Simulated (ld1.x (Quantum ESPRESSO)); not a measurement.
## How hard is this uranium TM potential?

- Element: uranium (U)
- Generator: ld1.x (Quantum ESPRESSO) 7.5
- Type: norm-conserving Troullier–Martins (Kleinman–Bylander form)
- Functional: PBE
- Relativity: scalar-relativistic
- Frozen core: [Xe] 4f14 5d10 6s2
- Valence charge: 12
- Reference configuration: 5f3 6p6 6d1 7s2 7p0
- Partial waves: 7s (bound): rc 3.30 bohr; 6p (bound): rc 2.35 bohr; 6d (bound): rc 2.55 bohr; 5f (bound): rc 1.90 bohr
- Local potential: all-electron potential smoothed inside 2.90 bohr (lloc = -1)
- Core correction: Bessel-smoothed model core inside 1.25 bohr

The pseudo-atom Hamiltonian at the reference potential is diagonalised in spherical Bessel functions j_l(qr) that vanish at 20 bohr, with q² up to the cutoff. All-electron valence levels (Ry): 7s -0.3112, 6p -1.7080, 7p -0.0845, 6d -0.1709, 5f -0.2456.

Problem. How do the lowest levels (Ry) of each channel move with the cutoff, and are there ghosts?

Solution.

| cutoff (Ry) | s #1 | s #2 | s #3 | p #1 | p #2 | p #3 | d #1 | f #1 | f #2 | Σ f·Δε (mRy) |
| --- | --- | --- | --- | --- | --- | --- | --- | --- | --- | --- |
| 8 | -1.8678 | -0.3107 | -0.0015 | -1.6916 | -0.1004 | 0.0440 | -0.1676 | 0.0934 | 0.1994 | 1119.3 |
| 18 | -1.9882 | -0.3111 | -0.0015 | -1.7042 | -0.3802 | -0.0185 | -0.1707 | 0.0933 | 0.1987 | 1039.9 |
| 30 | -1.9887 | -0.3112 | -0.0015 | -1.7073 | -0.4677 | -0.0285 | -0.1709 | 0.0930 | 0.1953 | 1020.1 |
| 50 | -1.9887 | -0.3112 | -0.0015 | -1.7080 | -0.4753 | -0.0292 | -0.1709 | -0.1261 | 0.0942 | 358.7 |
| 70 | -1.9887 | -0.3112 | -0.0015 | -1.7080 | -0.4755 | -0.0292 | -0.1709 | -0.2386 | 0.0940 | 20.9 |
| 110 | -1.9887 | -0.3112 | -0.0015 | -1.7080 | -0.4756 | -0.0292 | -0.1709 | -0.2455 | 0.0940 | 0.3 |
| 400 | -1.9887 | -0.3112 | -0.0015 | -1.7080 | -0.4756 | -0.0292 | -0.1709 | -0.2456 | 0.0940 | 0.0 |

Result: ghost states, extra bound levels that the all-electron valence spectrum of the same l lacks: s at -27.1 eV, p at -6.5 eV (a true bound ghost makes a file unfit for plane-wave use); 10 mRy is reached at 80 Ry and 1 mRy at 90 Ry.

3 of 7 tests not solved or not reliable.

Time and hardware: the run behind this took 4.8 s of wall time on one thread (processor not recorded).
